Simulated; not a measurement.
Ds11+, 99 electrons, occupied as [Hg] 5f14 6p(1/2: 1, 3/2: 4) (not the ground configuration).

All-electron calculation, Dirac Kohn-Sham, PBE, spin-unpolarised, spherical densities, finite nucleus; Fermi nuclear charge, rms radius 6.05 fm (estimated from 0.836 A^(1/3) + 0.57 fm). Program: a radial shooting solver on a logarithmic mesh with Libxc functionals.

Energy parts (eV):
part                       energy
total                 -1225320.33
kinetic                1714051.03
electron-nucleus      -3343826.92
Hartree                 422719.62
exchange-correlation    -18264.05

Orbitals (lengths in bohr, moments of r in powers of bohr):
orbital  occ.  eigenvalue (eV)  <1/r>       <r^4>
1s1/2       2        -182368.5  177.5   7.021e-08
2s1/2       2        -36855.44  47.25   8.526e-06
2p1/2       2        -35898.19  47.81   4.481e-06
2p3/2       4        -26113.44  28.13  0.00001274
3s1/2       2        -9942.659  16.64   0.0003063
3p1/2       2        -9472.692  16.67   0.0002477
3p3/2       4        -7117.379  11.44   0.0005258
3d3/2       4        -6375.887  11.34   0.0003175
3d5/2       6        -5963.926  10.53   0.0003851
4s1/2       2        -2926.753  7.088    0.005778
4p1/2       2        -2697.448  7.012    0.005581
4p3/2       4        -2031.545  5.232     0.01067
4d3/2       4        -1673.028  5.063     0.01018
4d5/2       6        -1563.302  4.775     0.01193
4f5/2       6        -1092.154  4.558    0.009933
4f7/2       8        -1060.124  4.451     0.01069
5s1/2       2        -866.4347  3.267     0.08521
5p1/2       2        -764.9860  3.166     0.09359
5p3/2       4        -577.1824  2.475      0.1782
5d3/2       4        -428.8053  2.272      0.2391
5d5/2       6        -401.8005  2.154      0.2819
6s1/2       2        -283.4152  1.474       1.380
6p1/2       1        -246.4781  1.378       1.753
5f5/2       6        -227.6841  1.787      0.5954
5f7/2       8        -222.0830  1.745      0.6465
6p3/2       4        -203.5932  1.118       3.269

The highest occupied level is 6p3/2 at -203.59 eV. The electron density at the nucleus is 2.917e+07 e/bohr^3. Summed over all electrons, <r^2> = 27.54 bohr^2, which gives a Langevin (diamagnetic) susceptibility term of -21.8 x 10^-6 cm^3/mol. The density falls to 0.001 e/bohr^3 at r = 2.39 bohr.

Run time: the run behind this took 0.16 s of wall time on one thread (processor not recorded).
